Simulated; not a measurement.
Input for the program:
Input:
```yaml
crystal:
  periodic: [false, false, false]
  atoms:
    - {symbol: Ge, position_ang: [-0.13505305, 0.07304293, 1.32642364]}
    - {symbol: I, position_ang: [1.15571672, -2.00029869, -0.35238761]}
    - {symbol: I, position_ang: [-0.95925814, 1.83537708, -0.20721168]}
basis:
  gaussian:
    orbitals: STO-3G
hamiltonian:
  xc: hf
magnetization: {spin_polarized: true, initial_magnetization: 2}
relax: {}
```

Problem. Give the total energy at the end of the optimisation at the level the program with HF/STO-3G.

Solution. -15753.1711 Eh

Problem. Predict the <S^2> from HF/STO-3G.

Solution. 2.006. This is the triplet set in the input, an excited state: GeI2 has a singlet ground state.

Problem. Predict the Mulliken (on the basis functions themselves) charges in atom order from HF/STO-3G.

Solution. Ge1 0.25, I2 -0.12, I3 -0.12

Problem. Roughly what does it cost on one core?

Solution. around 70 core-seconds (rough).
